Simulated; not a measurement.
Compare A (`C[CH]([AlH2])B(O)Cl`) with its isomer B (`[CH3][Al]([CH3])[O]BCl`).

Calculated with an electronic-structure code (gas phase, PBE0-D4/def2-TZVP geometries, no zero-point term in ΔE). CBS: MP2 limit from def2 TZ/QZ plus the TZ coupled-cluster correction, frozen cores. Functionals use def2-TZVPP. B3LYP here is the variant with VWN-RPA as its local correlation; programs differ in this. Each species was taken in one conformer, which may not be the lowest. Close contacts that the SMILES don't draw, and that count in the energies: Cl···Al 2.55 Å in `[CH3][Al]([CH3])[O]BCl`; Cl···Al 2.56 Å in `C[CH]([AlH2])B(O)Cl`.

Which is lower in electronic energy at CCSD(T)/CBS, and by how much? (An estimate is asked.)

The program gave: B, by 46.3 kcal/mol.

Give E(B) − E(A) in kcal/mol with r2SCAN-D4, PBE0-D4, B3LYP, B2PLYP, B3LYP-D4, HF/def2-TZVPP, MP2/def2-TZVPP. (An estimate is asked.)

Computed: r2SCAN-D4 -45.8, PBE0-D4 -42.6, B3LYP -47.0, B2PLYP -47.2, B3LYP-D4 -46.0, HF/def2-TZVPP -47.6, MP2/def2-TZVPP -46.2. None reverses the order clearly.

Largest T1 diagnostic: 0.012.

The D4 term adds +1.0 kcal/mol with B3LYP and +0.5 kcal/mol with PBE0; it sums over pairs of atoms, weighted by their polarisabilities, and B3LYP, whose exchange is more repulsive, gets the larger term. In def2-TZVPP, CCSD(T) changes the Hartree–Fock value by +2.0 kcal/mol (the triples alone add +0.4 kcal/mol) and MP2 changes it by +1.4 kcal/mol.

Wall-clock times of runs on species here (13 atoms): PBE0-D4/def2-TZVPP single point (2 runs), 2.1 to 2.6 s each; r2SCAN-D4/def2-TZVPP single point (2 runs), 2.6 to 3.1 s each; CCSD(T)/def2-TZVPP single point (2 runs), 4.3 to 6 s each; PBE0-D4/def2-TZVP relaxation (2 runs), 27 s to 2.2 min each. They ran on one NVIDIA H100 GPU, with 2 threads of AMD EPYC 7R13. The hosts and some GPUs were shared, so the times are rough. The program was a development build.
